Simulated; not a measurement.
A set of 12 reactions (substitution), with CCSD(T)/CBS values in kJ/mol:

```
                                                                        reaction     ΔE
     `[CH3][Sb]([NH2])[OH]` + `[OH][Cd][SH]` → `C[S][Cd][OH]` + `[NH2][SbH][OH]`   69.4
                   `C=COB(O)O` + `N[SiH2][AlH2]` → `C=CN[SiH2][AlH2]` + `OB(O)O`  -84.5
         `C=[C]([AlH2])SC` + `CN[SiH](O)O` → `CN(C)[SiH](O)O` + `C=[C]([AlH2])S`   21.1
`CN=C(O)O` + `[OH][Ti]([F])([Cl])[SeH]` → `C[Se][Ti]([OH])([F])[Cl]` + `N=C(O)O`  -27.3
                                    `C=CC(=O)OCC` + CH₃OH → `CCOC` + `C=CC(=O)O`   -2.1
                                   `C[SiH2]CF` + `CC=N` → `C/C=N/CF` + `C[SiH3]`   14.5
                                 `CC([SiH3])=S` + `CCCN` → `CCCNC` + `[SiH3]C=S`   51.4
                          `C[Si](F)(S)S` + `O[SiH3]` → `CO[SiH3]` + `F[SiH](S)S`  112.9
                                 `F[SiH2]C(Cl)Br` + H–F → `FC(Cl)Br` + `F[SiH3]`   90.6
               `[CH3][GaH][Cl]` + `C[NH][GeH3]` → `C[N](C)[GeH3]` + `[Cl][GaH2]`   70.3
                               `CC(C)[O][AlH2]` + HCl → `CC(C)Cl` + `[OH][AlH2]`  -30.4
                             `COC(=O)C(F)(F)F` + CH₃NH₂ → `CNC(F)(F)F` + `COC=O`  -38.1
```

Program: an electronic-structure code. Geometries: PBE0-D4/def2-TZVP. ΔE: electronic, gas phase. CCSD(T)/CBS is the MP2 limit (def2-TZVPP, def2-QZVPP) plus CCSD(T) − MP2 in def2-TZVPP, frozen cores. This one scheme is used for every species. Functionals use def2-TZVPP. Elements past krypton have def2 core potentials. For Br, Cd, Ga, Ge, Sb, Se, Ti outer-core shells are correlated without core-valence functions, which leaves a few kJ/mol of doubt a bond. Scalar relativity is left out up to krypton. One conformer a species, not always the lowest.

Give the mean, mean absolute and largest difference (level minus CCSD(T)/CBS, kJ/mol) for: PBE-D4, r2SCAN-D4, PBE0-D4, ωB97X-V, PBE, HF/def2-TZVPP, MP2/def2-TZVPP, SCS-MP2/def2-TZVPP, CCSD/def2-TZVPP, CCSD(T)/def2-TZVPP, HF/def2-QZVPP, MP2/def2-QZVPP, MP2/CBS(def2), CCSD/CBS(def2). (Best estimate.)

The calculation gave: 
| level | mean | mean absolute | largest |
| --- | --- | --- | --- |
| PBE-D4 | -4.1 | 6.1 | -17.9 |
| r2SCAN-D4 | -3.2 | 5.4 | -20.4 |
| PBE0-D4 | -3.2 | 5.1 | -14.1 |
| ωB97X-V | -3.7 | 5.8 | -21.1 |
| PBE | -4.5 | 6.5 | -25.3 |
| HF/def2-TZVPP | -3.8 | 12.6 | 36.8 |
| MP2/def2-TZVPP | -1.3 | 3.0 | -10.4 |
| SCS-MP2/def2-TZVPP | -2.6 | 3.1 | -7.5 |
| CCSD/def2-TZVPP | -1.8 | 4.5 | -9.4 |
| CCSD(T)/def2-TZVPP | -2.1 | 3.2 | -7.5 |
| HF/def2-QZVPP | -3.6 | 12.7 | 38.2 |
| MP2/def2-QZVPP | 0.0 | 3.7 | -9.1 |
| MP2/CBS(def2) | 0.8 | 4.7 | 11.0 |
| CCSD/CBS(def2) | 0.4 | 1.7 | 8.1 |

The largest T1 diagnostic in the set is 0.023, for `[OH][Ti]([F])([Cl])[SeH]` (customary mark 0.02).

CCSD(T)/CBS is a level of theory with its own doubt, and the functionals carry their triple-zeta basis error, so these figures describe this set and don't rank the functionals.

Wall-clock times of runs on species here (2 to 16 atoms): PBE-D4/def2-TZVPP single point (48 runs), 0.2 to 6 s each on 2 to 4 threads, plus one NVIDIA H100 GPU for 4 of the runs; wB97X-V/def2-TZVPP single point (48 runs), 0.4 to 17 s each on 2 to 4 threads, plus one NVIDIA H100 GPU for 4 of the runs; MP2/def2-QZVPP single point (40 runs), 2.5 to 48 s each on 2 to 4 threads, plus one NVIDIA H100 GPU for 5 of the runs; PBE0-D4/def2-TZVP vibrational analysis (38 runs), 1.2 s to 5.2 min each on 2 to 4 threads, plus one NVIDIA H100 GPU for one of the runs. They ran on various AMD EPYC, Arm Neoverse and Intel Xeon processors (where recorded). Some hosts and some GPUs were shared, so the times are rough. The program was a development build.
